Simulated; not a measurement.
Nudged elastic band run: Mg₂₇Al

input.yaml

```yaml
crystal:
  lattice:
    - [9.63, 0.0, 0.0]
    - [4.815, 8.339825, 0.0]
    - [0.0, 0.0, 17.21304]
  atoms:
    - { symbol: Mg, position: [0.0, 0.0, 0.0580955] }
    - { symbol: Mg, position: [0.3333333, 0.0, 0.0580955] }
    - { symbol: Mg, position: [0.6666667, 0.0, 0.0580955] }
    - { symbol: Mg, position: [0.0, 0.3333333, 0.0580955] }
    - { symbol: Mg, position: [0.3333333, 0.3333333, 0.0580955] }
    - { symbol: Mg, position: [0.6666667, 0.3333333, 0.0580955] }
    - { symbol: Mg, position: [0.0, 0.6666667, 0.0580955] }
    - { symbol: Mg, position: [0.3333333, 0.6666667, 0.0580955] }
    - { symbol: Mg, position: [0.6666667, 0.6666667, 0.0580955] }
    - { symbol: Mg, position: [-0.11226296, 0.22280608, 0.21114971] }
    - { symbol: Mg, position: [0.22280005, 0.22293324, 0.21111416] }
    - { symbol: Mg, position: [0.55484902, 0.22363876, 0.20719463] }
    - { symbol: Mg, position: [-0.11017697, 0.55358911, 0.20632797] }
    - { symbol: Mg, position: [0.2238288, 0.55475218, 0.20708869] }
    - { symbol: Mg, position: [0.55483809, 0.55483445, 0.20718211] }
    - { symbol: Mg, position: [-0.110181, 0.88993082, 0.20633246] }
    - { symbol: Mg, position: [0.22281698, 0.88758211, 0.21110948] }
    - { symbol: Mg, position: [0.55354177, 0.88990261, 0.20636571] }
    - { symbol: Mg, position: [-0.0016269, -0.00159089, 0.36153487] }
    - { symbol: Mg, position: [0.33619264, -0.00142721, 0.3614398] }
    - { symbol: Mg, position: [0.66471827, 0.00378958, 0.35431623] }
    - { symbol: Mg, position: [-0.00164877, 0.33659973, 0.36154767] }
    - { symbol: Mg, position: [0.33330116, 0.33317681, 0.35829604] }
    - { symbol: Mg, position: [0.6668866, 0.33321631, 0.35829929] }
    - { symbol: Mg, position: [0.0041483, 0.66459952, 0.35403366] }
    - { symbol: Mg, position: [0.33329596, 0.66685167, 0.35829548] }
    - { symbol: Mg, position: [0.66469098, 0.66481215, 0.35428211] }
    - { symbol: Al, position: [0.77896544, 0.77706663, 0.48940877] }
basis:
  ecutwfc: 420.0
kpoints:
  mp_grid: { grid: [2, 2, 1] }
hamiltonian:
  xc: pbe
  dispersion: d3bj
scf:
  occupations: { method: gaussian, width: 0.1 }
  lower_state_search: "off"
neb:
  images: 5
  f_tol: 0.05
  initial_path: idpp
  max_iterations: 53
  optimiser: lbfgs
  spring: { min: 2.0, max: 10.0 }
  constraints: [{ sites: [0, 1, 2, 3, 4, 5, 6, 7, 8] }]
  final_atoms:
    - { symbol: Mg, position: [0.0, 0.0, 0.05809549] }
    - { symbol: Mg, position: [0.33333334, 1.0e-08, 0.05809549] }
    - { symbol: Mg, position: [0.66666667, 0.0, 0.05809549] }
    - { symbol: Mg, position: [1.0e-08, 0.33333332, 0.05809549] }
    - { symbol: Mg, position: [0.33333335, 0.33333332, 0.05809549] }
    - { symbol: Mg, position: [0.66666669, 0.33333333, 0.05809549] }
    - { symbol: Mg, position: [2.0e-08, 0.66666664, 0.05809549] }
    - { symbol: Mg, position: [0.33333336, 0.66666665, 0.05809549] }
    - { symbol: Mg, position: [0.66666669, 0.66666665, 0.05809549] }
    - { symbol: Mg, position: [-0.1109056, 0.22290496, 0.20768906] }
    - { symbol: Mg, position: [0.22222223, 0.22222222, 0.20848104] }
    - { symbol: Mg, position: [0.55466732, 0.22290496, 0.20768906] }
    - { symbol: Mg, position: [-0.1109056, 0.55466729, 0.20768906] }
    - { symbol: Mg, position: [0.22290498, 0.55466729, 0.20768906] }
    - { symbol: Mg, position: [0.55555558, 0.55555554, 0.21159115] }
    - { symbol: Mg, position: [-0.11111109, 0.88888887, 0.20592715] }
    - { symbol: Mg, position: [0.22290499, 0.88909437, 0.20768906] }
    - { symbol: Mg, position: [0.55466734, 0.88909437, 0.20768906] }
    - { symbol: Mg, position: [0.00064169, 0.00064169, 0.3545691] }
    - { symbol: Mg, position: [0.3336222, -0.00057771, 0.35841955] }
    - { symbol: Mg, position: [0.66538331, 0.00064169, 0.3545691] }
    - { symbol: Mg, position: [-0.0005777, 0.33362218, 0.35841955] }
    - { symbol: Mg, position: [0.3336222, 0.33362218, 0.35841955] }
    - { symbol: Mg, position: [0.66807644, 0.33051383, 0.36139601] }
    - { symbol: Mg, position: [0.0006417, 0.66538328, 0.3545691] }
    - { symbol: Mg, position: [0.33051386, 0.6680764, 0.36139601] }
    - { symbol: Mg, position: [0.66807644, 0.6680764, 0.36139601] }
    - { symbol: Al, position: [0.88888893, 0.88888887, 0.49222098] }
  order_check: true
```

Launched with:

```bash
$ dft run input.yaml --threads 4 --pin off --max-ram 10240MiB --backend cpu --events-out ev --progress --plain --runs-dir out
```

Output, in part (warnings, iteration lines):

```
NEB end point (image 0): max|allowed force component| = 1.112e-2 eV/Å (the criterion of neb.relax_end_points is 1.000e-2)
NEB end point (image 6): max|allowed force component| = 1.663e-2 eV/Å (the criterion of neb.relax_end_points is 1.000e-2)
NEB iter   1: max|band force component| = 1.003e0 eV/Å  barrier→ = 0.0841 eV  barrier← = 0.0358 eV  Δτ_max = 0.0167 Å  (58 SCF iters)
NEB iter   2: max|band force component| = 9.645e-1 eV/Å  barrier→ = 0.0832 eV  barrier← = 0.0349 eV  Δτ_max = 0.2000 Å  (23 SCF iters)
NEB iter   3: max|band force component| = 5.159e-1 eV/Å  barrier→ = 0.0733 eV  barrier← = 0.0250 eV  Δτ_max = 0.2000 Å  (33 SCF iters)
NEB iter   4: max|band force component| = 1.065e0 eV/Å  barrier→ = 0.0601 eV  barrier← = 0.0118 eV  Δτ_max = 0.0177 Å  (35 SCF iters)
NEB iter   5: max|band force component| = 7.085e-1 eV/Å  barrier→ = 0.0595 eV  barrier← = 0.0112 eV  Δτ_max = 0.0551 Å  (21 SCF iters)
NEB iter   6: max|band force component| = 5.548e-1 eV/Å  barrier→ = 0.0568 eV  barrier← = 0.0085 eV  Δτ_max = 0.0392 Å  (26 SCF iters)
NEB iter   7: max|band force component| = 9.612e-1 eV/Å  barrier→ = 0.0536 eV  barrier← = 0.0052 eV  Δτ_max = 0.0158 Å  (26 SCF iters)
NEB iter   8: max|band force component| = 6.732e-1 eV/Å  barrier→ = 0.0530 eV  barrier← = 0.0047 eV  Δτ_max = 0.0484 Å  (21 SCF iters)
[... lines left out ...]
NEB iter  27: max|band force component| = 2.016e-1 eV/Å  barrier→ = 0.0465 eV  barrier← = -0.0019 eV  CI = image 5  Δτ_max = 0.1155 Å  (17 SCF iters)
NEB iter  28: max|band force component| = 1.212e-1 eV/Å  barrier→ = 0.0452 eV  barrier← = -0.0031 eV  CI = image 5  Δτ_max = 0.0349 Å  (29 SCF iters)
NEB iter  29: max|band force component| = 5.047e-2 eV/Å  barrier→ = 0.0452 eV  barrier← = -0.0031 eV  CI = image 5  Δτ_max = 0.0373 Å  (26 SCF iters)
```

The run converged. The highest image is an end point: on this band no image between the ends rises above it. Limits of this set-up: coarse k mesh, thin slab, slab without dipole correction, a typed lattice constant that wasn't relaxed here.

Final band (atoms are numbered from 1 in the order of the input):

```json
{"image": "0", "path coordinate (Å)": "0.00", "energy (eV)": "0.000", "Mg27–Al28 (Å)": "3.00"}
{"image": "1", "path coordinate (Å)": "0.31", "energy (eV)": "0.003", "Mg27–Al28 (Å)": "3.09"}
{"image": "2", "path coordinate (Å)": "0.64", "energy (eV)": "0.010", "Mg27–Al28 (Å)": "3.21"}
{"image": "3", "path coordinate (Å)": "0.97", "energy (eV)": "0.022", "Mg27–Al28 (Å)": "3.41"}
{"image": "4", "path coordinate (Å)": "1.28", "energy (eV)": "0.036", "Mg27–Al28 (Å)": "3.67"}
{"image": "5", "path coordinate (Å)": "1.60", "energy (eV)": "0.045", "Mg27–Al28 (Å)": "3.97"}
{"image": "6", "path coordinate (Å)": "1.96", "energy (eV)": "0.048", "Mg27–Al28 (Å)": "4.32"}
```

Run time: 30 min on 4 threads of Intel(R) Xeon(R) Platinum 8488C (Sapphire Rapids), with other jobs on the host, peak memory 8 GiB.
